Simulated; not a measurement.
CH5BF2O, closed shell: a trajectory.

in.yaml

```yaml
crystal:
  periodic: [false, false, false]
  atoms:
    - {symbol: B, position_ang: [-1.161234, 0.202645, -0.504925]}
    - {symbol: H, position_ang: [1.269953, -0.373429, -2.149087]}
    - {symbol: F, position_ang: [-1.836942, 1.002876, -1.309186]}
    - {symbol: F, position_ang: [-1.255550, -1.106484, -0.710874]}
    - {symbol: H, position_ang: [1.415381, 0.338592, -1.976224]}
    - {symbol: O, position_ang: [-0.427483, 0.734779, 0.479214]}
    - {symbol: C, position_ang: [0.344762, -0.055528, 1.365426]}
    - {symbol: H, position_ang: [0.125651, 0.262099, 2.385290]}
    - {symbol: H, position_ang: [1.403474, 0.113244, 1.160757]}
    - {symbol: H, position_ang: [0.121987, -1.118796, 1.259712]}
basis:
  gaussian: {orbitals: def2-SVP}
hamiltonian: {xc: pbe0, dispersion: d4}
md: {n_steps: 30, timestep: 0.5, temperature: 500, ensemble: nvt, seed: 189, initial_velocities: maxwell_boltzmann}
```

Run by:

```bash
dft run in.yaml --threads 4 --pin off --events-out ev --progress --plain --max-ram 9574MiB
```

Output of the program:

```
Error: YAML parse error: error: line 17 column 62: unknown variant `nvt`, expected one of nve, nve_milne, nvt_langevin, nvt_nose_hoover, npt_langevin
  --> <input>:17:62
   |
15 |   gaussian: {orbitals: def2-SVP}
16 | hamiltonian: {xc: pbe0, dispersion: d4}
17 | md: {n_steps: 30, timestep: 0.5, temperature: 500, ensemble: nvt, seed: 189, initial_velocities: maxwell_boltzmann}
   |                                                              ^ unknown variant `nvt`, expected one of nve, nve_milne, nvt_langevin, nvt_nose_hoover, npt_langevin
```

The run took about 0.05 s on 4 CPU threads of an Intel Xeon (shared host).


The program refused the input. The ensemble's name is not one that the program knows.